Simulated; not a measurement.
Gas-phase electronic energies from the program, PBE0-D4/def2-TZVP geometries. CCSD(T)/CBS adds triple-zeta CCSD(T) − MP2 to the extrapolated MP2 energy (def2 sets, frozen cores). This one scheme is used for every species. DFT in def2-TZVPP. B3LYP here is the variant with VWN-RPA as its local correlation; programs differ in this. One conformer a species, not always the lowest.

`C=CSC[SiH3]` + `C#CO` → `C#CO[SiH3]` + `C=CSC`  (ligand exchange at the Si–C bond)

```
      species  B3LYP energy (Eh)
`C=CSC[SiH3]`         -806.89704
       `C#CO`         -152.61115
 `C#CO[SiH3]`         -443.37165
      `C=CSC`         -516.17637
```

Problem. Work out ΔE.

Solution. ΔE = (-443.37165) + (-516.17637) − (-806.89704) − (-152.61115) = -0.03983 Eh = -25.0 kcal/mol. CCSD(T)/CBS gives -22.8 kcal/mol.

Largest T1 diagnostic among the species: 0.013.

In def2-TZVPP, CCSD(T) changes the Hartree–Fock value by +5.6 kcal/mol (the triples alone add +0.8 kcal/mol) and MP2 changes it by +5.1 kcal/mol. The D4 term adds +1.6 kcal/mol with B3LYP and +0.9 kcal/mol with PBE0; it sums over pairs of atoms, weighted by their polarisabilities, and B3LYP, whose exchange is more repulsive, gets the larger term.

Wall times of runs on species here (5 to 13 atoms): PBE0-D4/def2-TZVPP single point (4 runs), 0.45 to 3.5 s each; PBE0-D4/def2-TZVP vibrational analysis (3 runs), 10 s to 3 min each. They ran on 2 to 4 threads of Arm Neoverse V2 or Intel Xeon 6975P-C (where recorded). Some hosts were shared, and the program was a development build.
